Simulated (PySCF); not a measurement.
# Bonding in Ga(NH2Me)Et3

Compound: Ga(NH2Me)Et3, C₇H₂₀GaN.
Cartesian coordinates in Å at the PBE0-D3(BJ)/def2-SVP level; atoms count from 1:
```
atom  x, y, z in Å
Ga1   -0.049   -0.076   -0.362
N2    -0.079   -0.019    1.800
C3     0.545   -1.166    2.456
H4    -1.057    0.073    2.077
H5     0.377    0.852    2.071
H6     0.518   -1.103    3.556
H7     0.031   -2.084    2.140
H8     1.591   -1.242    2.129
C9     1.931   -0.100   -0.673
C10    2.305    0.178   -2.128
H11    2.352   -1.073   -0.360
H12    2.408    0.657   -0.022
H13    3.396    0.177   -2.303
H14    1.873   -0.573   -2.811
H15    1.929    1.159   -2.464
C16   -0.972    1.671   -0.706
C17   -0.225    2.899   -0.190
H18   -1.996    1.643   -0.289
H19   -1.115    1.759   -1.798
H20   -0.737    3.850   -0.417
H21   -0.092    2.879    0.907
H22    0.788    2.968   -0.622
C23   -1.112   -1.747   -0.660
C24   -2.459   -1.784    0.058
H25   -0.509   -2.633   -0.391
H26   -1.276   -1.835   -1.749
H27   -3.051   -2.688   -0.171
H28   -2.347   -1.767    1.158
H29   -3.086   -0.917   -0.206
```

Bond orders from the PBE0/pcSseg-1 (pcSseg-2 on Ga) density (PySCF). Geometry: PBE0-D3(BJ)/def2-SVP, one conformer, isolated molecule. The calculation is non-relativistic, for gallium too.

**Question.** Set the Mayer orders of the bonds between heavy atoms beside their lengths.

**Answer.** 
```csv
bond,length (Å),Mayer order
Ga1–N2,2.163,0.335
Ga1–C9,2.005,0.966
Ga1–C16,2.006,0.950
Ga1–C23,2.003,0.966
N2–C3,1.460,0.959
C9–C10,1.528,1.053
C16–C17,1.527,1.050
C23–C24,1.527,1.049
```

**Question.** And the bonds to hydrogen?

**Answer.** H–N: 0.91 to 0.92 (2 bonds); C–H: 0.92 to 0.97 (18 bonds).

**Question.** Sum the orders of all bonds at each heavy atom with more than one neighbour.

**Answer.** Ga1 3.217, N2 3.127, C3 3.831, C9 3.861, C10 3.927, C16 3.848, C17 3.932, C23 3.852, C24 3.929. Orders between atoms that aren't bonded are not in these sums.

Mayer orders depend on the basis set.

Cost: the PBE0/pcSseg-1 Ga:pcSseg-2 NMR shielding run behind this (29 atoms in its input) needed 92 s (wall time) on 2 threads of Intel Xeon Platinum 8259CL, with a peak memory of 2.3 GiB. The host was shared, so the time is rough.
